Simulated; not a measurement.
Mulliken charges of CHF2I, SMILES `FC(F)I` from r2SCAN/def2-TZVPP (PBE0-D4/def2-TZVP geometry).

| atom | x (Å) | y (Å) | z (Å) | charge (e) |
| --- | --- | --- | --- | --- |
| F1 | 0.211 | -0.537 | 1.260 | -0.156 |
| C2 | 0.193 | -0.022 | 0.030 | 0.282 |
| F3 | 0.626 | -0.950 | -0.825 | -0.156 |
| I4 | -1.810 | 0.575 | -0.487 | -0.067 |
| H5 | 0.830 | 0.861 | -0.018 | 0.097 |

Question: By hand: the dipole of these point charges (1 e Å = 4.8032 D).

Answer: Σ q r = (0.126, 0.271, -0.029) e Å, of length 0.300 e Å = 1.44 D.

Question: How does the dipole of the full density compare? (An estimate is asked.)

Answer: The calculation gave: (0.146, 0.217, -0.014) e Å, 1.26 D; the point charges give 1.14 times that, at 9° from its direction.

Point charges leave out the atoms' own dipoles, such as those of lone pairs, and Mulliken's split depends on the basis, so the close match here is no proof of good charges.

Wall-clock times of runs on this molecule (5 atoms): PBE0-D4/def2-TZVPP single point, 1.7 s; PBE0-D4/def2-TZVP relaxation, 15 s; PBE0-D4/def2-TZVP vibrational analysis, 48 s. They ran on 2 threads (processor not recorded). The program was a development build.
